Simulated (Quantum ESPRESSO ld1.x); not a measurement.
The run below uses ld1.x (Quantum ESPRESSO 7.5).

```
 &input
    atom='Am',
    iswitch=1,
    rel=1,
    lsd=1,
    dft='SLA-VWN',
    config='[Ar] 3d10 4s2 4p4 5s0 4d0',
    verbosity='high',
    prefix='ld1',
    max_out_wfc=37,
    file_charge='ld1.rho',
 /
```

It prints, in part:

```
     Program LD1 v.7.5 starts

     --------------------------- All-electron run ----------------------------

     scalar relativistic calculation

     atomic number is 95.00
     dft =SLA-VWN   lsd =1 sic =0 latt =0  beta=0.20 tr2=1.0E-14
     Exchange-correlation= SLA-VWN
                           (   1   2   0   0   0   0   0)
     mesh =2145 r(mesh) =  99.29777 a.u. xmin = -8.00 dx = 0.00800
     1 Ry =  13.60569312 eV, c = 137.03599908

     n l     nl                  e(Ry)          e(Ha)          e(eV)
     1 0     1S 1( 1.00)   -9500.011970942   -4750.005985471-129254.2475414
     2 0     2S 1( 1.00)   -2015.396083688   -1007.698041844 -27420.8606359
     2 1     2P 1( 3.00)   -1702.106930536    -851.053465268 -23158.3445594
     3 0     3S 1( 1.00)    -701.803620227    -350.901810113  -9548.5246894
     3 1     3P 1( 3.00)    -614.598197392    -307.299098696  -8362.0344677
     3 2     3D 1( 5.00)    -546.023946787    -273.011973393  -7429.0342578
     4 0     4S 1( 1.00)    -340.138428709    -170.069214355  -4627.8190804
     4 1     4P 1( 3.00)    -307.596258205    -153.798129103  -4185.0602949
     5 0     5S 1( 0.00)    -199.846372445     -99.923186222  -2719.0484152
     4 2     4D 1( 0.00)    -280.294136384    -140.147068192  -3813.5960038
     1 0     1S 2( 1.00)   -9499.764861333   -4749.882430667-129250.8854439
     2 0     2S 2( 1.00)   -2015.242936570   -1007.621468285 -27418.7769633
     2 1     2P 2( 3.00)   -1701.905404923    -850.952702462 -23155.6026638
     3 0     3S 2( 1.00)    -701.588123939    -350.794061969  -9545.5927130
     3 1     3P 2( 3.00)    -614.358415999    -307.179208000  -8358.7720756
     3 2     3D 2( 5.00)    -545.806001076    -272.903000538  -7426.0689553
     4 0     4S 2( 1.00)    -339.328496920    -169.664248460  -4616.7993970
     4 1     4P 2( 1.00)    -306.780740076    -153.390370038  -4173.9646055
     5 0     5S 2( 0.00)    -199.438295363     -99.719147682  -2713.4962437
     4 2     4D 2( 0.00)    -279.515136635    -139.757568318  -3802.9971723

     final scf error:  9.1E-15 reached in  18 iterations

     Etot =  -54520.237832 Ry,  -27260.118916 Ha, -741785.624937 eV
     Total magnetization:    2.00 Bohr mag.

     Ekin =   66276.856938 Ry,   33138.428469 Ha,  901742.576654 eV
     Encl = -129164.277319 Ry,  -64582.138659 Ha,-1757369.519650 eV
     Eh   =    9041.854126 Ry,    4520.927063 Ha,  123020.692504 eV
     Exc  =    -674.671578 Ry,    -337.335789 Ha,   -9179.374445 eV
```

Run on one thread of a shared host, so times are rough (Intel(R) Xeon(R) Processor @ 2.60GHz): 0.63 s of CPU time, 0.94 s wall, 18 iterations on 2145 mesh points.
